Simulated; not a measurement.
Trial structure: C6H12 (intended: SMILES CCC=C(C)C), torsions set: C1-C2-C3-C4 = 0 deg, H7-C1-C2-C3 = 120 deg, C6-C4-C5-H13 = -120 deg.

```xyz
18

C      1.9234    -0.2123    -0.2120
C      1.0996     0.3201    -1.3801
C     -0.3607     0.4088    -1.0131
C     -0.8698     0.0625     0.1900
C      0.0083    -0.4100     1.3248
C     -2.3583     0.1715     0.3986
H      2.4377    -1.1533    -0.5027
H      2.6908     0.5378     0.0730
H      1.2775    -0.4092     0.6685
H      1.2057    -0.3831    -2.2338
H      1.4973     1.3012    -1.7141
H     -1.0386     0.7551    -1.7897
H      0.7610     0.3566     1.6027
H      0.5556    -1.3275     1.0233
H     -0.6048    -0.6221     2.2242
H     -2.6537    -0.1309     1.4248
H     -2.8871    -0.4864    -0.3233
H     -2.6841     1.2212     0.2389
```
Charge 0, spin multiplicity 1.

The numbers are results of PBE-D3(BJ)/def2-TZVP, restricted, not measurements.

After 43 energy evaluations the energy has fallen by 57.3 kcal/mol and the intended bonds are there. The end point (Cs): minimum. The set torsions now read 0, 61, -58°.

Final geometry:
```xyz
18

C      2.2606    -0.1985    -0.4329
C      1.1390     0.2111    -1.3857
C     -0.2910     0.2830    -0.9184
C     -0.9050     0.0564     0.2575
C     -0.2766    -0.3716     1.5568
C     -2.3996     0.2338     0.3597
H      2.1145    -1.2132    -0.0368
H      3.2213    -0.1903    -0.9684
H      2.3528     0.4927     0.4165
H      1.1576    -0.4676    -2.2590
H      1.3875     1.2006    -1.8133
H     -0.9593     0.5892    -1.7338
H     -0.4957     0.3692     2.3445
H      0.8055    -0.5057     1.5089
H     -0.7249    -1.3197     1.8993
H     -2.8870    -0.7037     0.6775
H     -2.8440     0.5455    -0.5948
H     -2.6558     0.9887     1.1225
```

Another start of this set ends 3.82 kcal/mol lower at this level (same bonds; that end against this one: another conformation, C–C–C–C torsions 1/117/179° against 0/180°; C1). Bonds are judged by distance (1.2 times the sum of covalent radii, 1.32 for bridging hydrogen, 1.5 where pieces are held stiffly; atoms across a flat four-ring of two O, N, S or halogen bridges, and doubly bridged s-block atoms, are not joined).
